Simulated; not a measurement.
Q: The mean radii <r> (bohr) of the occupied orbitals of an atom or ion are listed with their occupations. Method: Dirac Kohn-Sham, PBE, spin-unpolarised, spherical densities, point nucleus; computed with a radial shooting solver on a logarithmic mesh with Libxc functionals.

orbital  occ.      <r>
1s1/2       2  0.01478
2s1/2       2  0.06106
2p1/2       2  0.04979
2p3/2       4  0.05915
3s1/2       2   0.1522
3p1/2       2   0.1425
3p3/2       4   0.1572
3d3/2     1.2   0.1344
3d5/2     1.8   0.1389

Name the element and its charge. Open shells, if any, are shared by 2j + 1.

A: Z = 87, francium, charge +66: Fr66+ in [Ar] 3d3. The 1s radius gives Z: for a bare nucleus <r> = (2 gamma + 1)/(2Z) with gamma = sqrt(1 - (Z/c)^2), 0.01463 bohr for Z = 87, and screening makes it slightly larger (0.01478 here). The occupations add up to 21, and the charge is Z minus that.

Run time: the calculation behind this took 0.07 s on one thread (processor not recorded).
